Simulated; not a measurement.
Species: the lawrencium ion Lr4+. Configuration: [Rn] 5f13. Calculated with a radial shooting solver on a logarithmic mesh with Libxc functionals: Dirac Kohn-Sham, PBE, spin-unpolarised, spherical densities, finite nucleus; open shells fill j = l - 1/2 first; Fermi nuclear charge, rms radius 5.95 fm (estimated from 0.836 A^(1/3) + 0.57 fm).

Radial electron density D(r) = 4 pi r^2 rho(r):

```
   r/bohr * D(r) (the largest magnitude, 203, reaches the edge; | marks zero)
 0.001163 |             *
 0.001564 |                  *
 0.002086 |                        *
 0.002804 |                               *
  0.00374 |                                      *
 0.005029 |                                           *
 0.006707 |                                              *
 0.009017 |                                            *
  0.01203 |                                         *
  0.01617 |                                       *
  0.02157 |                                            *
    0.029 |                                                    *
  0.03867 |                                                      *
  0.05199 |                                               *
  0.06935 |                                             *
  0.09324 |                                                      *
   0.1244 |                                                 *
   0.1672 |                                    *
    0.223 |                                        *
   0.2974 |                                   *
   0.3999 |                  *
   0.5333 |              *
    0.717 |            *
   0.9564 |       *
    1.286 |   *
    1.715 | *
    2.306 *
    3.075 *
    4.135 *
```

D(r) has 5 maxima, at r = 0.00698, 0.0354, 0.101, 0.242, 0.542 bohr, and minima at 0.0153, 0.0625, 0.175, 0.504 bohr, inside which lie 2.15, 10.75, 30.32, 64.28 electrons.

Run time: the calculation behind this took 0.21 s on one thread (processor not recorded).
